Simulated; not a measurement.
The gradient vanishes at this geometry of GeBr2 (point group C2v).

```xyz
3

Ge    -0.0068     0.0072     0.9932
Br     1.0274    -1.5368    -0.4784
Br    -1.0207     1.5296    -0.5148
```
Charge 0, spin multiplicity 1.

A frequency calculation with B3LYP (VWN5)/def2-TZVP, unrestricted follows. What does it show?

Minimum. Vibrational wavenumbers (cm⁻¹): 97, 269, 278. No other multiplicity that converged ends lower. At this point <S²> = 0.00.
